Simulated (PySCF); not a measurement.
Geometries of 2 isomers of CH8GeSSi, from PBE0-D3(BJ)/def2-SVP geometry optimisation, gas phase in PySCF. One conformer each, no zero-point energy, no frequencies.

Question: Which isomer lies lower at this level?
A.
```xyz
12
angstrom
C     -1.745    0.447    0.111
Si    -0.785   -1.057   -0.461
S      0.996   -0.544   -1.561
Ge     2.143    0.490    0.051
H     -1.177    1.032    0.850
H     -2.690    0.131    0.583
H     -1.982    1.103   -0.740
H     -0.421   -1.904    0.718
H     -1.593   -1.869   -1.417
H      3.545    0.726   -0.526
H      1.482    1.833    0.411
H      2.203   -0.408    1.300
```
B.
```xyz
12
angstrom
S      3.130   -0.476   -0.322
Si     1.237    0.527   -0.111
C     -0.207   -0.662   -0.018
Ge    -1.967    0.206   -0.050
H      3.068   -1.089    0.881
H      1.238    1.406    1.099
H      1.144    1.376   -1.335
H     -0.134   -1.258    0.907
H     -0.149   -1.363   -0.867
H     -2.097    1.176    1.140
H     -2.131    1.000   -1.360
H     -3.080   -0.854    0.041
```

Answer: A. That is `[S]([GeH3])[SiH2]C`, 14.9 kcal/mol below the other.

```
            SMILES        atoms numbered as above       E (Eh)  relative (kcal/mol)  relative (kJ/mol)  dipole (D)
  C[SiH2][S][GeH3]   [CH3:1][SiH2:2][S:3][GeH3:4]  -2806.58037                  0.0                0.0        1.83
S[SiH2][CH2][GeH3]  [SH:1][SiH2:2][CH2:3][GeH3:4]  -2806.55662                 14.9               62.3        1.61
```

As drawn, the higher has an S–H bond, which the lower lacks.

Time and hardware: of two timed runs behind this (PBE0-D3(BJ)/def2-SVP geometry optimisation; inputs of 12 atoms), the shorter took 34 s of wall time and the longer 86 s, on one thread of Arm Neoverse N1 or Arm Neoverse V1. The hosts were shared with other jobs, which can slow a run.
